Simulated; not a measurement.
Consider the redistribution: `[CH3][Zn][Te][GeH2][F]` + `C[SiH](N)Cl` → `N[SiH](Cl)[GeH2][F]` + `[CH3][Zn][Te]C`.

Isolated molecules relaxed with PBE0-D4/def2-TZVP; ΔE leaves out vibrations. CCSD(T)/CBS adds triple-zeta CCSD(T) − MP2 to the extrapolated MP2 energy (def2 sets, frozen cores). DFT in def2-TZVPP. def2 core potentials past Kr. For Ge, Te outer-core shells are correlated without core-valence functions, which leaves a few kJ/mol of doubt a bond. Scalar relativity is left out up to krypton. One conformer a species, not always the lowest.

`[CH3][Zn][Te][GeH2][F]`:

```xyz
10

C     1.652   -1.023   -1.424
Zn    0.145    0.112   -0.952
Te   -1.826    1.711   -0.823
Ge   -1.630    0.968    1.571
F    -0.242   -0.152    1.449
H     1.436   -1.608   -2.320
H     2.542   -0.419   -1.611
H     1.860   -1.706   -0.599
H    -1.170    2.023    2.589
H    -2.768    0.094    2.120
```

`C[SiH](N)Cl`:

Z-matrix (Å, degrees):
```
C
Si 1 1.853
H 1 1.092 2 110.6
H 1 1.092 2 110.4 3 120.5
H 1 1.093 2 110.6 3 -119.3
N 2 1.706 1 110.0 3 179.0
Cl 2 2.081 1 106.9 3 55.1
H 2 1.480 1 113.9 3 -60.4
H 6 1.008 2 119.7 1 169.1
H 6 1.008 2 120.0 1 -47.8
```

`N[SiH](Cl)[GeH2][F]`:

```xyz
10

N    -0.659    0.176    1.685
Si    0.569    0.420    0.539
Cl    0.900    2.400   -0.006
Ge   -0.017   -0.606   -1.531
F    -0.209   -2.325   -1.258
H    -1.632    0.294    1.458
H    -0.486    0.298    2.670
H     1.840   -0.058    1.126
H    -1.375   -0.123   -2.072
H     1.070   -0.476   -2.610
```

`[CH3][Zn][Te]C`:

Cartesian coordinates in Å:
```
C -0.120 -1.902 1.763
Zn -0.710 -0.721 0.334
Te -1.474 0.786 -1.494
C 0.364 1.913 -1.652
H 0.627 -2.609 1.396
H 0.320 -1.326 2.580
H -0.965 -2.468 2.159
H 0.198 2.646 -2.439
H 0.575 2.423 -0.716
H 1.185 1.258 -1.931
```

| level | ΔE (eV) |
| --- | --- |
| ωB97X-V | 1.45 |
| MP2/def2-TZVPP | 1.51 |
| SCS-MP2/def2-TZVPP | 1.45 |
| MP2/def2-QZVPP | 1.51 |

**Question.** What does CCSD(T)/CBS give? (An estimate is asked.)

**Answer.** The calculation gave: +1.44 eV. The listed levels differ from it by 0.01, 0.07, 0.01, 0.07 eV.

Largest T1 diagnostic among the species: 0.012.

The D4 term adds +0.03 eV with B3LYP and +0.02 eV with PBE0; it sums over pairs of atoms, weighted by their polarisabilities, and B3LYP, whose exchange is more repulsive, gets the larger term. From PBE to PBE0 (25 % exact exchange), in def2-TZVPP and without D4, ΔE moves by +0.11 eV.

B3LYP here is the variant with VWN-RPA as its local correlation; programs differ in this.

CCSD(T)/CBS has its own doubt, a few kJ/mol and more with outer-core shells, so smaller differences from it don't rank the levels.

Wall-clock times of runs on species here (10 atoms): PBE0-D4/def2-TZVPP single point (4 runs), 1.9 to 3.4 s each on 2 to 4 threads, plus one NVIDIA H100 GPU for one of the runs; PBE0-D4/def2-TZVP relaxation (4 runs), 21 to 88 s each on 2 to 4 threads, plus one NVIDIA H100 GPU for 2 of the runs; MP2/def2-QZVPP single point (2 runs), 21 to 36 s each on 2 to 4 threads; PBE0-D4/def2-TZVP vibrational analysis (3 runs), 82 s to 2.1 min each on 2 to 4 threads, plus one NVIDIA H100 GPU for 2 of the runs. They ran on various AMD EPYC and Intel Xeon processors (where recorded). Some hosts and some GPUs were shared with other jobs. The program was a development build.
